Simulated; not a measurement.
Correlation energies from several functionals, in hartree. Species: N4+ [He] 2s1; N [He] 2s2 2p3; Pd13+ [Ar] 3d10 4s2 4p3; In2+ [Kr] 4d10 5s1; Fr [Rn] 7s1. All-electron calculation, non-relativistic Kohn-Sham, PBE, spin-polarised, spherical densities, point nucleus. Program: a radial shooting solver on a logarithmic mesh with Libxc functionals. Every spin shell is full or empty, so the densities are truly spherical. Functionals are evaluated on that one density, not self-consistently.

functional,N4+,N,Pd13+,In2+,Fr
PW92,-0.21464,-0.42616,-3.4494,-4.5663,-9.0781
VWN5,-0.21566,-0.42858,-3.4647,-4.5866,-9.1140
Chachiyo,-0.21101,-0.41254,-3.4065,-4.5064,-8.9815
P86,-0.065780,-0.19573,-2.0335,-2.8740,-6.0369
PW91,-0.069551,-0.19689,-1.9313,-2.7466,-5.7561
AM05,-0.18788,-0.37988,-3.2005,-4.2552,-8.5643
TPSS,-0.055198,-0.18346,-1.7533,-2.5413,-5.3647
Tao-Mo,-0.039802,-0.15232,-1.6822,-2.4548,-5.2494

Cost: 5 timed runs behind this took 0.06 to 0.26 s of wall time each (median 0.14 s), on one thread (processor not recorded).
